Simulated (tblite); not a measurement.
Level: GFN2-xTB in tblite, geometry and Hessian alike; calculated harmonic values, unscaled, isolated species. This tight-binding method is rough: wavenumbers can miss measured ones by several per cent, in bad cases by 10 to 20. Modes of hydrogen on phosphorus and silicon can be 10 to 20 % off. One conformer each. Thermal functions are those of the rigid rotor and harmonic oscillator, without mixing of conformers.

Question: Order these by their heat capacity Cp at 200 K, highest first (J/(mol K)).
A. `C=CP(C)c1ccccc1`
B. `CC(C)(C)N1CCC[SiH2]1`
C. `C/C=C/[P@](=O)(O)C1CCC1`
D. `CCCC[P@H+](CC)C`
E. `C([PH+](C)C)C(C)(C)C`

Answer: E (147.1), C (143.7), D (141.4), B (137.2), A (127.0).

```
                 SMILES  atoms  mass (u)  symmetry number  modes under 300 cm⁻¹  ZPE (kJ/mol)  S translation (J/(mol K))  S rotation  S vibration      S     Cp
     C[PH+](C)CC(C)(C)C     26    133.11                1                    11         606.2                      161.6       117.7         94.5  373.8  147.1
C/C=C/[P@](=O)(O)C1CCC1     23    160.07                1                    10         492.4                      163.9       121.6        113.3  398.7  143.7
       CCCC[P@@H+](C)CC     26    133.11                1                    11         609.9                      161.6       118.6        104.5  384.7  141.4
   CC(C)(C)N1CCC[SiH2]1     26    143.11                1                     9         595.0                      162.5       118.2         83.5  364.1  137.2
        C=CP(C)c1ccccc1     21    150.06                1                     8         438.0                      163.1       120.6         84.4  368.0  127.0
```

Entropies and Cp are for 200 K and 1 bar.

Timing: of two of the runs behind this (GFN2-xTB harmonic vibrations; inputs of 21 to 26 atoms), the shorter needed 0.96 s of wall time and the longer 2.4 s, on one thread of Arm Neoverse N1 or Arm Neoverse V1. The hosts were shared with other jobs, which can slow a run.
